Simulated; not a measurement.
Results of a calculation; reference values are marked as such.
Zr II, configuration [Kr] 4d2 5s0.75 6s0.25 (fractional occupations, a model configuration). Level of theory: scalar-relativistic Kohn-Sham, r2SCAN, spin-polarised, spherical densities, finite nucleus; open shells are filled with parallel spins first (spin-orbit coupling, left out, can overturn this in heavy ions); meta-GGA in the generalised Kohn-Sham scheme; Fermi nuclear charge, rms radius 4.2694 fm (a radial shooting solver on a logarithmic mesh with Libxc functionals).

Local quantities along the radius. ELF = 1/(1 + alpha^2) is the electron localisation function; alpha = (tau - tau_W)/tau_unif compares the Pauli kinetic energy density with that of the uniform gas (summed over spins). tau is taken from the large components.

```
   r/bohr * ELF (the largest magnitude, 1, reaches the edge; | marks zero)
  0.00125 |                                                      *
 0.001708 |                                                      *
 0.002352 |                                                      *
 0.003213 |                                                      *
 0.004389 |                                                      *
 0.005997 |                                                      *
 0.008258 |                                                      *
  0.01128 |                                                      *
  0.01541 |                                                      *
  0.02106 |                                                     *
    0.029 |                                               *
  0.03961 |                              *
  0.05412 |                *
  0.07453 |                        *
   0.1018 |                                       *
   0.1391 |                                        *
     0.19 |                    *
   0.2617 |                  *
   0.3575 |                                      *
   0.4884 |                                        *
   0.6673 |                  *
   0.9189 |                *
    1.255 |                                          *
    1.715 |                                  *
    2.343 |               *
    3.227 |                *
    4.408 |       *
    6.022 |*
    8.293 |                             *
    11.33 |                                                      *
    15.48 |                                                      *
```

On this mesh the ELF has minima near r = 0.054, 0.22, 0.78, 2.7, 6.0 bohr, which separate the shells, and maxima near 0.12 (0.78), 0.42 (0.78), 1.3 (0.77), 3.2 (0.30).

The run behind this took 0.32 s of wall time on one thread (processor not recorded).
